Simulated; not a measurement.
Lr+, 102 electrons, occupied as [Rn] 5f14 7s1 6f1 (not the ground configuration). Method: scalar-relativistic Kohn-Sham, LDA (Slater exchange, Perdew-Wang correlation), spin-polarised, spherical densities, finite nucleus; open shells are filled with parallel spins first (spin-orbit coupling, left out, can overturn this in heavy ions); Fermi nuclear charge, rms radius 5.95 fm (estimated from 0.836 A^(1/3) + 0.57 fm); computed with a radial shooting solver on a logarithmic mesh with Libxc functionals.

Radial electron density D(r) = 4 pi r^2 rho(r):

```
   r/bohr * D(r) (the largest magnitude, 210, reaches the edge; | marks zero)
0.0005824 |     *
 0.000689 |      *
0.0008216 |        *
0.0009719 |         *
 0.001159 |            *
 0.001371 |              *
 0.001635 |                 *
 0.001934 |                    *
 0.002306 |                        *
  0.00275 |                           *
 0.003253 |                               *
 0.003879 |                                  *
 0.004588 |                                     *
 0.005471 |                                       *
 0.006472 |                                        *
 0.007717 |                                       *
 0.009129 |                                      *
  0.01089 |                                    *
  0.01298 |                                  *
  0.01536 |                                  *
  0.01831 |                                     *
  0.02166 |                                         *
  0.02583 |                                               *
  0.03055 |                                                    *
  0.03643 |                                                      *
   0.0431 |                                                   *
  0.05139 |                                              *
  0.06128 |                                           *
  0.07249 |                                            *
  0.08644 |                                                  *
   0.1023 |                                                     *
   0.1219 |                                                 *
   0.1442 |                                        *
    0.172 |                                  *
   0.2035 |                                     *
   0.2426 |                                        *
   0.2893 |                                   *
   0.3422 |                         *
   0.4081 |                *
   0.4827 |              *
   0.5756 |              *
   0.6809 |             *
    0.812 |          *
   0.9605 |       *
    1.145 |    *
    1.366 |   *
    1.616 | *
    1.927 |*
    2.279 |*
    2.718 *
    3.215 *
    3.833 *
    4.535 *
    5.407 *
    6.448 *
    7.627 *
    9.095 *
    10.76 *
    12.83 *
    15.18 *
     18.1 *
    21.41 *
```

D(r) has 6 maxima, at r = 0.00668, 0.0356, 0.102, 0.243, 0.558, 6.66 bohr, and minima at 0.0143, 0.0633, 0.176, 0.491, 5.90 bohr, inside which lie 1.80, 10.69, 30.31, 63.42, 101.25 electrons.

The calculation behind this needed 0.39 s on one thread (processor not recorded).
